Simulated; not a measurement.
Compare A (`O=C([SiH3])O[SiH3]`) with its isomer B (`O[SiH]1C[SiH2]O1`).

Program: an electronic-structure code. Geometries: PBE0-D4/def2-TZVP. ΔE: electronic, gas phase. CCSD(T)/CBS is the MP2 limit (def2-TZVPP, def2-QZVPP) plus CCSD(T) − MP2 in def2-TZVPP, frozen cores. DFT in def2-TZVPP. B3LYP here is the variant with VWN-RPA as its local correlation; programs differ in this. Each species was taken in one conformer, which may not be the lowest.

Which is lower in electronic energy at CCSD(T)/CBS, and by how much? (Best estimate.)

The program gave: B, by 77.4 kcal/mol.

Give E(B) − E(A) in kcal/mol with MP2/def2-TZVPP, ωB97M-V, HF/def2-TZVPP, PBE0-D4, CCSD(T)/def2-TZVPP, PBE-D4, B3LYP. (An estimate is asked.)

Computed: MP2/def2-TZVPP -79.4, ωB97M-V -75.6, HF/def2-TZVPP -69.8, PBE0-D4 -74.7, CCSD(T)/def2-TZVPP -74.2, PBE-D4 -68.8, B3LYP -68.6. None reverses the order clearly.

Largest T1 diagnostic: 0.016.

In def2-TZVPP, CCSD(T) changes the Hartree–Fock value by −4.4 kcal/mol (the triples alone add +1.1 kcal/mol) and MP2 changes it by −9.6 kcal/mol. From PBE to PBE0 (25 % exact exchange), in def2-TZVPP and without D4, E(B) − E(A) moves by −6.0 kcal/mol.

Wall times of runs on species here (11 atoms): PBE-D4/def2-TZVPP single point (2 runs), 2.1 to 2.5 s each; CCSD(T)/def2-TZVPP single point (2 runs), 2 to 2.7 min each. They ran on 4 threads of Arm Neoverse V1 or Arm Neoverse V2. The hosts were shared, and the program was a development build.
